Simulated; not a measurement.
Values are calculated unless marked as measured or tabulated.
U V, configuration [Rn] 5f2.

Code: a radial shooting solver on a logarithmic mesh with Libxc functionals. Model: non-relativistic Kohn-Sham, exchange-only r2SCAN, spin-polarised, spherical densities, point nucleus; open shells are filled with parallel spins first (spin-orbit coupling, left out, can overturn this in heavy ions); meta-GGA in the generalised Kohn-Sham scheme; relativity is left out, which matters for an element this heavy.

Energy parts (hartree):
part                   energy
total             -25660.6340
kinetic            25660.6342
electron-nucleus  -60752.5863
Hartree             9860.0449
exchange            -428.7269

Orbitals (lengths in bohr, moments of r in powers of bohr; <r^-3> diverges for s and p1/2; r(90%) holds 90 % of the orbital's charge):
1s down: occ. 1; eigenvalue (hartree) -3696.695; <1/r> 91.43; <r^4> 3.282e-07; r(90%) 0.0292
1s up: occ. 1; eigenvalue (hartree) -3696.695; <1/r> 91.43; <r^4> 3.282e-07; r(90%) 0.0292
2s up: occ. 1; eigenvalue (hartree) -643.3586; <1/r> 21.69; <r^4> 0.00005138; r(90%) 0.105
2s down: occ. 1; eigenvalue (hartree) -643.3586; <1/r> 21.69; <r^4> 0.00005138; r(90%) 0.105
2p down: occ. 3; eigenvalue (hartree) -622.2056; <1/r> 21.72; <r^4> 0.00003187; r(90%) 0.0935; <r^-3> 28130
2p up: occ. 3; eigenvalue (hartree) -622.2055; <1/r> 21.72; <r^4> 0.00003187; r(90%) 0.0935; <r^-3> 28130
3s up: occ. 1; eigenvalue (hartree) -163.5087; <1/r> 8.550; <r^4> 0.001652; r(90%) 0.249
3s down: occ. 1; eigenvalue (hartree) -163.4923; <1/r> 8.550; <r^4> 0.001652; r(90%) 0.249
3p up: occ. 3; eigenvalue (hartree) -153.1949; <1/r> 8.505; <r^4> 0.001435; r(90%) 0.241; <r^-3> 6378
3p down: occ. 3; eigenvalue (hartree) -153.1803; <1/r> 8.505; <r^4> 0.001435; r(90%) 0.241; <r^-3> 6379
3d up: occ. 5; eigenvalue (hartree) -133.9542; <1/r> 8.447; <r^4> 0.0009180; r(90%) 0.217; <r^-3> 1157
3d down: occ. 5; eigenvalue (hartree) -133.9441; <1/r> 8.447; <r^4> 0.0009178; r(90%) 0.217; <r^-3> 1157
4s up: occ. 1; eigenvalue (hartree) -42.52388; <1/r> 3.876; <r^4> 0.03181; r(90%) 0.519
4s down: occ. 1; eigenvalue (hartree) -42.52127; <1/r> 3.875; <r^4> 0.03181; r(90%) 0.519
4p up: occ. 3; eigenvalue (hartree) -37.73372; <1/r> 3.793; <r^4> 0.03282; r(90%) 0.524; <r^-3> 1647
4p down: occ. 3; eigenvalue (hartree) -37.73036; <1/r> 3.793; <r^4> 0.03281; r(90%) 0.524; <r^-3> 1647
4d up: occ. 5; eigenvalue (hartree) -28.82545; <1/r> 3.636; <r^4> 0.03437; r(90%) 0.532; <r^-3> 273.8
4d down: occ. 5; eigenvalue (hartree) -28.81995; <1/r> 3.636; <r^4> 0.03435; r(90%) 0.532; <r^-3> 273.7
4f up: occ. 7; eigenvalue (hartree) -16.54466; <1/r> 3.395; <r^4> 0.03565; r(90%) 0.538; <r^-3> 70.03
4f down: occ. 7; eigenvalue (hartree) -16.53337; <1/r> 3.395; <r^4> 0.03558; r(90%) 0.538; <r^-3> 70.02
5s up: occ. 1; eigenvalue (hartree) -10.44990; <1/r> 1.784; <r^4> 0.5682; r(90%) 1.06
5s down: occ. 1; eigenvalue (hartree) -10.39084; <1/r> 1.788; <r^4> 0.5641; r(90%) 1.06
5p up: occ. 3; eigenvalue (hartree) -8.59031; <1/r> 1.696; <r^4> 0.6890; r(90%) 1.12; <r^-3> 384.6
5p down: occ. 3; eigenvalue (hartree) -8.52636; <1/r> 1.701; <r^4> 0.6839; r(90%) 1.12; <r^-3> 387.3
5d up: occ. 5; eigenvalue (hartree) -5.34150; <1/r> 1.501; <r^4> 1.131; r(90%) 1.27; <r^-3> 53.74
5d down: occ. 5; eigenvalue (hartree) -5.26836; <1/r> 1.506; <r^4> 1.126; r(90%) 1.27; <r^-3> 54.19
6s up: occ. 1; eigenvalue (hartree) -2.62506; <1/r> 0.7858; <r^4> 12.42; r(90%) 2.31
6s down: occ. 1; eigenvalue (hartree) -2.57587; <1/r> 0.7762; <r^4> 12.93; r(90%) 2.33
6p up: occ. 3; eigenvalue (hartree) -2.06713; <1/r> 0.7144; <r^4> 18.04; r(90%) 2.54; <r^-3> 70.60
6p down: occ. 3; eigenvalue (hartree) -2.02758; <1/r> 0.7047; <r^4> 18.81; r(90%) 2.56; <r^-3> 67.89
5f up: occ. 2; eigenvalue (hartree) -1.68039; <1/r> 1.069; <r^4> 5.483; r(90%) 1.89; <r^-3> 7.524
5f down: occ. 0; eigenvalue (hartree) -1.60455; <1/r> 1.063; <r^4> 5.823; r(90%) 1.92; <r^-3> 7.473
6d up: occ. 0; eigenvalue (hartree) -1.20151; <1/r> 0.5671; <r^4> 47.74; r(90%) 3.25; <r^-3> 7.768
6d down: occ. 0; eigenvalue (hartree) -1.17610; <1/r> 0.5615; <r^4> 48.89; r(90%) 3.26; <r^-3> 7.524
7s up: occ. 0; eigenvalue (hartree) -0.90668; <1/r> 0.3683; <r^4> 247.1; r(90%) 4.87
7s down: occ. 0; eigenvalue (hartree) -0.87973; <1/r> 0.3692; <r^4> 259.9; r(90%) 4.95

The highest occupied level is 5f up at -45.726 eV. Spin moment in Bohr magnetons: 2. The electron density at the nucleus is 5.62e+05 e/bohr^3. Virial ratio -V/T = 2.00000. The density falls to 0.001 e/bohr^3 at r = 3.50 bohr. Summed over all electrons, <r^2> = 50.49 bohr^2, which gives a Langevin (diamagnetic) susceptibility term of -40 x 10^-6 cm^3/mol. The spin density at the nucleus is -0.017 e/bohr^3 (1s 0.002, 2s -0.083, 3s -0.528, 4s 0.466, 5s -2.769, 6s 2.896).

Run time: the run behind this took 0.25 s (wall time) on one thread (processor not recorded).
